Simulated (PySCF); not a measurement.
C6H4NO2 (doublet state).
Structure used (GFN2-xTB), in Å, numbered top down from 1:
```
atom  x, y, z in Å
N1     2.8750   -1.9591    0.0389
C2     2.3139   -0.9687    0.2254
C3     1.6387    0.2190    0.4471
C4     0.2753    0.3433    0.2355
C5    -0.4957    1.4687    0.4183
O6    -1.7982    1.2761    0.1244
C7    -1.9930   -0.0201   -0.2841
O8    -3.0640   -0.4353   -0.6003
C9    -0.6550   -0.7331   -0.2435
H10    2.2122    1.0650    0.7947
H11   -0.2175    2.4507    0.7511
H12   -0.3959   -1.1145   -1.2332
H13   -0.7004   -1.5916    0.4296
```

The hyperfine couplings belong to this conformer and change with its torsions.

Identity: `[CH](C#N)C1CC(=O)OC=1` [radical].

Method: PySCF 2.14.0, UKS B3LYP, pcH-1 on C H N O, non-relativistic, mean-field spin-orbit, GIAO. The structure is a single GFN2-xTB conformer in the gas phase; no vibrational or solvent corrections. A GFN2-xTB geometry isn't a minimum of the functional, and hyperfine couplings can be far from their values at a DFT geometry. The SCF solution wasn't tested for stability. ⟨S²⟩ is 0.776 where a pure state has 0.75.

Q: Give the principal g shifts and their parts.

A: 
```
                    Δg (ppm)     1     2     3
relativistic mass correction  -194  -194  -194
            gauge correction    -6    46    36
   orbital Zeeman/spin–orbit    41  1141  1791
                       total  -159   994  1633
```

So g = 2.00216, 2.00331, 2.00395 and g_iso = 2.00314; the tensor is rhombic: the two nearest values differ by 36 % of g3 − g1. Axes: g2 points within 13° of the C3–C4 bond and g3 points within 1° of the C5–H11 bond.

Q: Average each term over the three axes. Which is largest in size?

A: The orbital-Zeeman/spin–orbit term 991, the mass correction -194 and the gauge correction 25 ppm, for a total of 823 ppm. The orbital-Zeeman/spin–orbit term is the largest in size. The mass correction is the same along every axis, so the anisotropy comes from the other two: their spans along these axes are 53 (gauge) and 1750 ppm (orbital Zeeman/spin–orbit).

Q: At 9.419 GHz, how far is the centre of the isotropic spectrum from where a free electron (g = 2.002319) resonates?

A: B = hν/(g μB) with μB/h = 13.99624 MHz/mT gives 336.09 mT for the free electron and 335.96 mT at g_iso, 0.14 mT lower.

Q: What are the electron Larmor frequencies g μB B/h along the three axes at 3350 mT?

A: 93.8762, 93.9302, 93.9602 GHz for g1, g2 and g3, a range of 84.0 MHz.

Q: In a frozen sample, at which fields do the three g values resonate at 9.5, 34, 94 and 263 GHz (hyperfine left aside), and which band first spreads them over more than twice a line width of 0.5 mT?

A: 
```csv
band,GHz,B(g3) mT,B(g2) mT,B(g1) mT,spread mT
X,9.5,338.71,338.82,339.01,0.30
Q,34.0,1212.22,1212.60,1213.30,1.08
W,94.0,3351.42,3352.49,3354.42,3.00
J,263.0,9376.85,9379.84,9385.24,8.39
```

The spread grows in proportion to the frequency. Q band is the first where it exceeds 1.0 mT.

Largest spin populations (Mulliken): C3 (+0.55), C5 (+0.50), N1 (+0.25) and C4 (-0.20). Three atoms exceed +0.15. The positive populations add up to 1.40 and the negative ones to -0.40, together 2S = 1. The angles at C3 add up to 360.0°, so it is planar.

The HOMO–LUMO gaps are 4.83 eV among the α and 4.55 eV among the β orbitals.

Time: 58 s wall (grids of density and orbitals included); peak memory 0.97 GiB. Hardware: one thread of an Arm Neoverse V2, shared host with 96 logical CPUs at a one-minute load of 37.
